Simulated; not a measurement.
The structure below was handed to an optimiser as a first guess. W(O)2(OH)2, ligands placed rigidly round W1: seesaw.

```xyz
7

W     -0.3598    -0.6192    -0.0454
O     -0.3598    -0.6192     1.6497
O     -0.3598    -0.6192    -1.7406
O      1.5051    -0.6192    -0.0454
H      2.4354    -0.4308     0.1401
O     -1.2917     0.9948    -0.0454
H     -1.5693     1.9129     0.0869
```
Charge 0, spin multiplicity 3.

Q: Does this structure survive relaxation with PBE-D3(BJ)/def2-TZVP with def2 ECPs, unrestricted as run, and what comes out?

A: After 19 energy evaluations the energy has fallen by 51.5 kcal/mol and the intended bonds are there, in a shape that is four-coordinate with largest angles of 136° and 123°. The end point (C2): minimum.

Final distances W1–O2 1.803 Å, W1–O3 1.803 Å, W1–O4 1.906 Å, W1–O6 1.906 Å; angles at W1 99, 99, 101, 101, 123, 136°.

Another start of this set ends 7.98 kcal/mol lower at this level (four-coordinate with largest angles of 136° and 136°; that end against this one: sorted bond angles differing by up to 13°; H–O–W–O torsions 18/82/137° against 16/100/133°; C2). At the end point <S²> = 2.01. Spin–orbit coupling is left out, which matters for heavy atoms. The multiplicity was held at 3, so both end points belong to an excited state: WO2(OH)2 is a d⁰ W(VI) molecule with a closed-shell singlet ground state, which was not computed here. Bonds are judged by distance (1.2 times the sum of covalent radii, 1.32 for bridging hydrogen, 1.5 where pieces are held stiffly; atoms across a flat four-ring of two O, N, S or halogen bridges, and doubly bridged s-block atoms, are not joined).
